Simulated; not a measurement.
Someone proposes this structure and relaxes it. Al3Si, start arrangement: zigzag chain, atoms in the order Al-Si-Al-Al.

```xyz
4

Al    -0.5707     0.0000    -2.9792
Si     0.5707     0.0000    -0.9931
Al    -0.5707     0.0000     0.9931
Al     0.5707     0.0000     2.9792
```
Charge 0, spin multiplicity 2.

Q: Does this structure survive relaxation with PBE-D3(BJ)/def2-TZVP, unrestricted, and what comes out?

A: After 14 energy evaluations the energy has fallen by 41.5 kcal/mol and the atoms rearrange to a network that is planar, 5 bonds (2 Al with 2 neighbours, 1 Al with 3 neighbours, 1 Si with 3 neighbours). Against the start: Newly counted as bonds: Al1–Al3 (3.97 → 2.57 Å), Si2–Al4 (3.97 → 2.40 Å). The end point (C2v): minimum.

Final geometry:
Bonds (Å): Al1–Si2 2.403, Al1–Al3 2.566, Si2–Al3 2.742, Si2–Al4 2.403, Al3–Al4 2.567; angles (°): Si2–Al1–Al3 66.9, Al1–Si2–Al3 59.4, Al1–Si2–Al4 118.8, Al3–Si2–Al4 59.4, Al1–Al3–Si2 53.7, Al1–Al3–Al4 107.4, Si2–Al3–Al4 53.7, Si2–Al4–Al3 66.9.

At the end point <S²> = 0.76. The multiplicity was held at 2; other spin states were not compared, and one may lie lower. Bonds are judged by distance (1.2 times the sum of covalent radii, 1.32 for bridging hydrogen, 1.5 where pieces are held stiffly; atoms across a flat four-ring of two O, N, S or halogen bridges, and doubly bridged s-block atoms, are not joined).
